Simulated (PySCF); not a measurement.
Identify the compound

An unknown has the formula C$_{7}$H$_{7}$BN$_{2}$O. Its calculated NMR data are:

¹H NMR (600 MHz, computed): δ 8.54 (br s, 1H), 7.97 (s, 1H), 7.81 (m, 1H), 7.80 (d, J = 8.4 Hz, 1H), 7.73 (m, 1H), 7.66 (m, 1H), 4.23 (br s, 1H).

¹³C{¹H} NMR (computed): δ 141.7 (CH), 139.4 (C), 136.7 (CH), 133.3 (CH), 132.7 (CH), 132.7 (CH), 131.4 (C).

Theory: spin–spin couplings from B3LYP/pcJ-1 (spin–dipole term only in couplings to heteroatoms), GIAO PBE0/pcSseg-1 shieldings, coordinates at the PBE0-D3(BJ)/def2-SVP level, in PySCF 2.14 (no solvent, a single conformation, non-relativistic Hamiltonian).

Chemical shifts δ = σref − σ; TMS for ¹H and ¹³C, all at this level.

Task: What is the structure?

Result: 
- 7 carbon signals for 7 carbons: no two carbons are equivalent.
- Carbon types of the structure: 2 × C, 5 × CH, leaving 2 H on heteroatoms.
- δC 141.7: C=N carbon.
- δC 139.4, 131.4: substituted aromatic carbon.
- δC 136.7, 133.3, 132.7, 132.7: aromatic CH; the aromatic region.
- δH 8.54: hydrogen on a nitrogen bonded to O or N; exchangeable; this is the value without hydrogen bonding to other molecules.
- δH 7.97: hydrogen on a C=N carbon.
- δH 7.81, 7.80, 7.73, 7.66: hydrogen on an aromatic CH; it sits in the deshielding region of the aromatic ring current.
- δH 4.23: hydrogen on an oxygen bonded to B; exchangeable, gas-phase position.

Structure: `B1(O)NN=Cc2ccccc21`.

The data come from this structure; uniqueness wasn't tested.

Exchangeable OH/NH protons stand at their gas-phase positions; hydrogen bonding in a real sample shifts them, mostly to higher δ. A carbon bonded to boron is broadened by the quadrupolar boron nucleus and is often missing from a measured spectrum. Multiplet labels drop couplings under 1 Hz and merge nearly equal ones. Unscaled 3J(H,H) at this level run about 10 % above measured values. Shifts are as computed. Against solution values, carbons near 30 ppm lie about +2 ppm off and those near 130 ppm about +5 ppm. Of 1211 compounds with measured shifts, 218 miss one by over three times the rms of a fit or turn the order of signals round; such compounds aren't used in these exercises.

Wall time of the runs with 18 atoms in the input: PBE0/pcSseg-1 NMR shielding, 38 s; B3LYP/pcJ-1 indirect spin-spin coupling, 2.2 min. They ran on one thread of Arm Neoverse V2. This isn't a like-for-like benchmark. The hosts were shared with other jobs.
